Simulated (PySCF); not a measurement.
H₃S, charge +1, singlet, at a GFN2-xTB geometry; PBE/def2-SVP (PySCF).

This input is right and runs as meant.

Here is a job for PySCF.
```python
from pyscf import gto, scf, dft

mol = gto.Mole()
mol.atom = '''
S 
H  1 1.355193
H  1 1.355193 2 93.723638
H  1 1.355193 3 93.723638 2 93.982666
'''
mol.basis = 'def2-svp'
mol.charge = 1
mol.spin = 0
mol.verbose = 4
mol.build()

mf = dft.RKS(mol)
mf.xc = 'pbe'
mf.kernel()
mf.analyze()
```

It converges to -399.36394 Eh.

Edit:
```diff
 mol.charge = 1
-mol.spin = 0
+mol.spin = 2
 mol.build()
-mf = dft.RKS(mol)
+mf = dft.UKS(mol)
 mf.xc = 'pbe'
```

Task: What happens when this is run?

Result: The spin was typed as 2, another state of the same parity. The run ends without an error, but with the wrong result: -399.05814 Eh against -399.36394 Eh for the correct input (191.9 kcal/mol). Signs: electrons (alpha, beta) 10, 8 in place of 9, 9; <S^2> 2.00 in place of 0.00.

Edit:
```diff
 mf = dft.RKS(mol)
-mf.xc = 'pbe'
+mf.xc = 'peb'
 mf.kernel()
```

Task: What does the program do after this edit?

Result: The functional is misspelt as peb. The program stops before any SCF cycle: `KeyError: "LibXCFunctional: name 'PEB' not found."`.

Edit:
```diff
 mf.xc = 'pbe'
+mf.grids.level = 0
 mf.kernel()
```

Task: What happens when this is run?

Result: grids.level = 0 is too coarse. The run ends without an error, but with the wrong result: -399.31833 Eh against -399.36394 Eh for the correct input (28.62 kcal/mol). Signs: electrons on the grid 17.995 in place of 18.000.

Edit:
```diff
 mol.charge = 1
-mol.spin = 0
+mol.spin = 1
 mol.build()
```

Task: What happens when this is run?

Result: spin was given the multiplicity 2S+1, but PySCF reads 2S. The program stops before any SCF cycle: `RuntimeError: Electron number 18 and spin 1 are not consistent`.
